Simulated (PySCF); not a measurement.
## Polarisability and C₆ of Fr (francium, neutral)

[Rn] 7s1, 2S determinant. All numbers are calculated (PySCF 2.14, scalar relativity by spin-free X2C-1e, in aug-cc-pwCVTZ-X2C). Coupled (time-dependent) response in atomic units; α is the mean over directions.

```
method  mean α (bohr³)  C₆ (like pair)   S(−4)
revPBE           409.6            7412  139000
```

S(−4) is the Cauchy moment in α(ω) = α(0) + S(−4) ω² + …

Reference α: 317.8 ± 2.4 bohr³ (recommended; Schwerdtfeger and Nagle, table of static dipole polarizabilities (2023 update)).

α(iu) at revPBE:

| u (hartree) | α(iu) (bohr³) |
| --- | --- |
| 0 | 409.6 |
| 0.0500 | 226.4 |
| 0.100 | 105.9 |
| 0.200 | 44.47 |
| 0.300 | 28.53 |
| 0.500 | 16.91 |
| 0.750 | 10.75 |
| 1.00 | 7.524 |
| 1.50 | 4.361 |
| 2.00 | 2.907 |
| 3.00 | 1.603 |
| 5.00 | 0.7113 |

A single London oscillator, α(iu) = α/(1 + u²/ω²), gives C₆ = (3/4) ω α². Matching the computed C₆ needs ω = 4 × 7412 / (3 × 409.6²) = 0.0589 hartree.

Spin-orbit coupling, which splits the p, d and f shells strongly at this Z, is absent.

Time and hardware: the PySCF run behind this took 22 s of wall time on 2 threads of Arm Neoverse V1. The host was shared with other jobs, which can slow a run. Work shared with other runs, such as the integrals, isn't counted.
